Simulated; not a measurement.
The numbers below are computed, except where a source is named.
Q: Spin polarisation of the 4f9 shell in Tb2+. Start: [Xe] 4f(up 4.5, down 4.5); electrons of 4f are moved from spin down to spin up, other shells keep equal spins. Level of theory: scalar-relativistic Kohn-Sham, SCAN, spin-polarised, spherical densities, finite nucleus; meta-GGA in the generalised Kohn-Sham scheme; Fermi nuclear charge, rms radius of each element as measured or else 0.836 A^(1/3) + 0.57 fm (a radial shooting solver on a logarithmic mesh with Libxc functionals). Estimate the energy gained and the exchange splitting at a moment of 5 Bohr magnetons.

A: At moment 5 the spin-polarisation energy is -6.153 eV and the 4f exchange splitting 4.895 eV, that is 0.979 eV per Bohr magneton; E = -I m^2/4 would give I = 0.984 eV.

Time and hardware: of two timed runs behind this, the shorter took 0.21 s of wall time and the longer 0.24 s, on one thread (processor not recorded).
